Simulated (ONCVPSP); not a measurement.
## Pseudopotential generation for radon: ONCV, BLYP, fully relativistic.

```
Element                 : radon (Rn)
Generator               : ONCVPSP 4.0.1
Type                    : optimised norm-conserving Vanderbilt (ONCV)
Functional              : BLYP
Relativity              : fully relativistic
Frozen core             : [Kr] 4d10 4f14
Valence charge          : 26
Reference configuration : 5s2 5p6 5d10 6s2 6p4 (charge +2)
Partial waves           : 5s+6s: rc 1.30 bohr, ncon 4, nbas 8, qcut 11.2 1/bohr, 2 projectors; 5p+6p: rc 1.15 bohr, ncon 5, nbas 9, qcut 10.4 1/bohr, 3 projectors, debl 1.1 Ha; 5d: rc 1.00 bohr, ncon 4, nbas 8, qcut 9.4 1/bohr, 1 projector
Local potential         : polynomial inside 0.90 bohr (lpopt 2, dvloc0 9 Ha)
Core correction         : Teter function, fcfact 3, rcfact 1.5
```

Open shells are filled in proportion to 2j + 1.

All-electron outer shells of the reference configuration (BLYP, scalar-relativistic, ld1.x):

| shell | level (eV) | outermost node (bohr) | outermost maximum (bohr) |
| --- | --- | --- | --- |
| 4d | -539.03 | 0.18 | 0.36 |
| 4f | -236.42 | – | 0.32 |
| 5s | -221.38 | 0.42 | 0.72 |
| 5p | -147.42 | 0.45 | 0.81 |
| 5d | -65.80 | 0.48 | 0.94 |
| 6s | -40.39 | 0.90 | 1.62 |
| 6p | -24.80 | 1.04 | 1.98 |

Question: Does the generator finish with these settings?

Answer: Yes, a potential is produced and its reference levels are reproduced.

Question: Estimate the cutoffs (Ha) at which the residual kinetic energy of the hardest occupied pseudo-wave falls to 1 and 0.1 mHa per electron.

Answer: 53 Ha and 184 Ha.

Question: What does a ghost test show?

Answer: No bound ghost flagged; GHOST(+) flags only above 600 eV.

Question: Tests: 5s2 5p6 5d10 6s2 6p6; 5s2 5p6 5d10 6s2 6p5; 5s2 5p6 5d10 6s2 6p3; 5s2 5p6 5d9 6s2 6p6. Which has the largest error in its energy relative to the reference configuration, and how large is it?

Answer: 5s2 5p6 5d9 6s2 6p6, with -5.7 meV (all-electron minus pseudo) on +20.36 eV.

The ONCVPSP run behind this took 9.6 s (wall time) on one thread (processor not recorded).
